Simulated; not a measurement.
The numbers below are computed, except where a source is named.
Spin polarisation of the 5f3 shell in the uranium ion U3+. Start: [Rn] 5f(up 1.5, down 1.5); electrons of 5f are moved from spin down to spin up, other shells keep equal spins. Code: a radial shooting solver on a logarithmic mesh with Libxc functionals. Model: scalar-relativistic Kohn-Sham, PBE, spin-polarised, spherical densities, finite nucleus; Fermi nuclear charge, rms radius of each element as measured or else 0.836 A^(1/3) + 0.57 fm.

moment (Bohr magnetons) = 0: E - E(0) (eV) 0.000; e(5f up) (eV) -25.726; e(5f down) (eV) -25.726; 6p down minus up (eV) 0.000
moment (Bohr magnetons) = 0.75: E - E(0) (eV) -0.079; e(5f up) (eV) -25.929; e(5f down) (eV) -25.506; 6p down minus up (eV) 0.347
moment (Bohr magnetons) = 1.5: E - E(0) (eV) -0.317; e(5f up) (eV) -26.117; e(5f down) (eV) -25.271; 6p down minus up (eV) 0.694
moment (Bohr magnetons) = 2.25: E - E(0) (eV) -0.714; e(5f up) (eV) -26.290; e(5f down) (eV) -25.020; 6p down minus up (eV) 1.043
moment (Bohr magnetons) = 3: E - E(0) (eV) -1.270; e(5f up) (eV) -26.447; e(5f down) (eV) -24.752; 6p down minus up (eV) 1.394

At moment 3 the spin-polarisation energy is -1.270 eV and the 5f exchange splitting 1.694 eV, that is 0.565 eV per Bohr magneton; E = -I m^2/4 would give I = 0.564 eV.

Cost: 5 timed runs behind this took 0.56 to 0.62 s of wall time each (median 0.57 s), on one thread (processor not recorded).
